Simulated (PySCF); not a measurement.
H$_{3}$BN, charge -1, singlet, geometry from GFN2-xTB (a state made from the parent by changing its charge). Base run: PySCF with CAMB3LYP/def2-SVP.

Here is a job for PySCF.
```python
from pyscf import gto, scf, dft

mol = gto.M(
    atom='''
B    -0.627947    0.205812    0.002118
N     0.613496   -0.325453   -0.004063
H    -1.603663   -0.531187   -0.011537
H    -0.936590    1.426773    0.021114
H     1.385512    0.353527    0.008278
''',
    basis='def2-svp',
    charge=-1,
    spin=0,
    verbose=4,
)

mf = dft.RKS(mol)
mf.xc = 'camb3lyp'
mf.kernel()
```

Variants of this job, named by their change:

| change | ΔE vs base (µEh) | fitting functions |
|---|---|---|
| base | 0.0 | - |
| auxbasis = even-tempered beta=1.6 | 0.6 | 470 |
| only_dfj = on; auxbasis = def2-universal-jfit | -124 | 131 |
| auxbasis = def2-universal-jfit | 304 | 131 |
| auxbasis = def2-universal-jkfit | -38.0 | 206 |
| auxbasis = cc-pvdz-jkfit | -33.6 | 209 |
| auxbasis = def2-tzvp-ri | -102 | 197 |
| auxbasis = default (with mf = mf.density_fit()) | -38.0 | 206 |
| auxbasis = def2-svp-ri | -3937 | 138 |
| auxbasis = even-tempered beta=3.0 | -116 | 213 |

A fitting set is made for a task (jfit for Coulomb, jkfit for Coulomb and exchange, ri for correlation) and for a family of orbital bases.
